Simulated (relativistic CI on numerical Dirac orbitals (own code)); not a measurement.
## Calculated levels, Cn57+

These numbers are calculated, not measured: Dirac-Coulomb-Breit CI, separate exchange-only KLI orbitals for each configuration, a model potential for QED, unscaled Slater integrals (own radial code, finite nucleus).

Configuration list (outside the closed core [Ar] 3d10): 4s2.4p6.4d10.4f9, 4s2.4p6.4d9.4f10, 4s2.4p5.4d10.4f10, 4s2.4p6.4d10.4f7.5s2, 4s.4p6.4d10.4f10, 4p6.4d10.4f11, 4p6.4d10.4f10.5s, 4p6.4d10.4f9.5s2. Levels of other configurations are missing.

The lowest level is 4s2.4p6.4d10.4f9 4I°_15/2, with 39 % of that term; Hund's rules for 4s2.4p6.4d10.4f9 give 6H° with J = 15/2, of which the calculation keeps J, while another term leads.

```
No.     Configuration  Term     J  E (cm⁻¹)   %  Next component (%)   jj configuration (%)
  1  4s2.4p6.4d10.4f9   4I°  15/2         0  39              26 6H°           4f7/2^3 (97)
  2  4s2.4p6.4d10.4f9   4F°   9/2     44236  33              25 2G°           4f7/2^3 (98)
  3  4s2.4p6.4d10.4f9   4G°  11/2     63106  39              24 2H°           4f7/2^3 (96)
  4  4s2.4p6.4d10.4f9   2P°   3/2     81095  28              23 2D°           4f7/2^3 (98)
  5  4s2.4p6.4d10.4f9   2D°   5/2    139937  29              23 2F°           4f7/2^3 (95)
  6  4s2.4p6.4d10.4f9   2F°   7/2    170142  31              22 4D°           4f7/2^3 (90)
  7  4s2.4p6.4d10.4f9   6H°  13/2    297174  49              34 4I°   4f5/2^5 4f7/2^4 (97)
  8  4s2.4p6.4d10.4f9   6H°  15/2    305428  41              23 2L°   4f5/2^5 4f7/2^4 (96)
  9  4s2.4p6.4d10.4f9   6F°  11/2    328847  37              31 4G°   4f5/2^5 4f7/2^4 (96)
 10  4s2.4p6.4d10.4f9   4F°   7/2    334917  34              25 4G°   4f5/2^5 4f7/2^4 (98)
 11  4s2.4p6.4d10.4f9   6F°   9/2    340329  25              23 4G°   4f5/2^5 4f7/2^4 (97)
 12  4s2.4p6.4d10.4f9   4K°  17/2    342514  46              24 4L°  4f5/2^5 4f7/2^4 (100)
 13  4s2.4p6.4d10.4f9   4M°  21/2    347643  51              40 2N°   4f5/2^5 4f7/2^4 (99)
 14  4s2.4p6.4d10.4f9   4L°  19/2    351524  47              30 2M°   4f5/2^5 4f7/2^4 (99)
 15  4s2.4p6.4d10.4f9   4D°   1/2    359166  53              20 6F°   4f5/2^5 4f7/2^4 (98)
 16  4s2.4p6.4d10.4f9   4D°   5/2    366991  43              23 6F°   4f5/2^5 4f7/2^4 (97)
 17  4s2.4p6.4d10.4f9   4H°  13/2    383187  33              25 2I°   4f5/2^5 4f7/2^4 (98)
 18  4s2.4p6.4d10.4f9   2I°  11/2    388984  25              24 4G°   4f5/2^5 4f7/2^4 (95)
 19  4s2.4p6.4d10.4f9   2H°   9/2    392893  26              22 4F°   4f5/2^5 4f7/2^4 (95)
 20  4s2.4p6.4d10.4f9   4G°   5/2    404385  26              18 4P°   4f5/2^5 4f7/2^4 (95)
 21  4s2.4p6.4d10.4f9   2K°  15/2    404513  44              21 4I°   4f5/2^5 4f7/2^4 (99)
 22  4s2.4p6.4d10.4f9   4P°   3/2    407952  30              23 4F°   4f5/2^5 4f7/2^4 (98)
 23  4s2.4p6.4d10.4f9   2H°   9/2    416413  38              32 2G°   4f5/2^5 4f7/2^4 (98)
 24  4s2.4p6.4d10.4f9   2F°   7/2    418304  36              14 4D°   4f5/2^5 4f7/2^4 (93)
 25  4s2.4p6.4d10.4f9   2D°   3/2    427064  38              23 4F°   4f5/2^5 4f7/2^4 (97)
 26  4s2.4p6.4d10.4f9   2F°   5/2    427583  34              22 2D°   4f5/2^5 4f7/2^4 (98)
 27  4s2.4p6.4d10.4f9   4G°   7/2    438599  26              15 2F°   4f5/2^5 4f7/2^4 (95)
 28  4s2.4p6.4d10.4f9   2H°  11/2    440893  38              17 4I°   4f5/2^5 4f7/2^4 (95)
 29  4s2.4p6.4d10.4f9   2I°  13/2    447259  41              16 4H°   4f5/2^5 4f7/2^4 (98)
 30  4s2.4p6.4d10.4f9   2L°  17/2    480727  45              24 4K°   4f5/2^5 4f7/2^4 (94)
```

Energies count from the lowest computed level; ° marks odd parity. Filled j subshells are mostly left out of the jj labels.

The mean weight of the leading LS term, summed over parents, in these 30 levels is 37 %, and that of the leading jj configuration (from the same eigenvectors) 97 %, so jj coupling describes them better and the LS labels are nominal.

At this charge energies of transitions that change n are usually good to better than 1 %, and those within a shell (Δn = 0) to a few per cent.

LS names give the leading component of a level, which can be under half, so a name can repeat, a term be missing and a line seem to break the LS rules.

The calculation behind this took 1 s on one thread (processor not recorded).
